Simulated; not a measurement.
Results of a calculation; reference values are marked as such.
Species: Nb2+. Configuration: [Kr] 4d1 4f2 (not the ground configuration). Level of theory: Dirac Kohn-Sham, PBE, spin-unpolarised, spherical densities, finite nucleus; open shells fill j = l - 1/2 first; Fermi nuclear charge, rms radius 4.324 fm (a radial shooting solver on a logarithmic mesh with Libxc functionals).

Normalised radial functions P(r) = r R(r) (large component), r in bohr:

```
   r/bohr * 4p1/2, o 4f7/2 (the largest magnitude, 1.01, reaches the edge; | marks zero, & curves that meet)
 0.002223                             &
 0.002567                             &
 0.002988                             &
 0.003479                             &
 0.004018                             &
 0.004677                             &
 0.005445                             &
 0.006289                             &
 0.007321                             o*
 0.008455                             o*
 0.009843                             o*
  0.01146                             o*
  0.01323                             o*
  0.01541                             o *
  0.01793                             o *
  0.02071                             o  *
  0.02411                             o  *
  0.02807                             o   *
  0.03242                             o    *
  0.03774                             o     *
  0.04394                             o      *
  0.05074                             o       *
  0.05907                             o       *
  0.06877                             o        *
  0.07942                             o        *
  0.09246                             o        *
   0.1076                             o       *
   0.1243                             o     *
   0.1447                             o  *
   0.1671                            *o
   0.1946                        *    o
   0.2265                    *        o
   0.2616                 *           o
   0.3045               *             o
   0.3545               *             |o
   0.4094                  *          |o
   0.4766                        *    |o
   0.5549                             |o*
   0.6408                             | o       *
    0.746                             | o               *
   0.8685                             |  o                    *
    1.003                             |   o                      *
    1.168                             |    o                     *
    1.359                             |     o                 *
     1.57                             |      o            *
    1.828                             |       o     *
    2.128                             |        &
    2.457                             |     *    o
     2.86                             |  *        o
    3.304                             |*           o
    3.846                             *            o
    4.477                             *            o
    5.171                             *          o
    6.019                             *        o
    7.008                             *      o
    8.093                             *   o
    9.421                             * o
    10.97                             *o
    12.67                             &
    14.75                             &
```

4p1/2: eigenvalue -65.920 eV, 2 radial nodes at r = 0.162, 0.534 bohr, <r> = 1.24 bohr, 90 % of the charge inside 1.82 bohr. 4f7/2 (empty): eigenvalue -7.473 eV, 0 radial nodes, <r> = 4.36 bohr, 90 % of the charge inside 6.67 bohr.

The run behind this needed 0.15 s (wall time) on one thread of Arm Neoverse N1. The host was shared with other jobs.
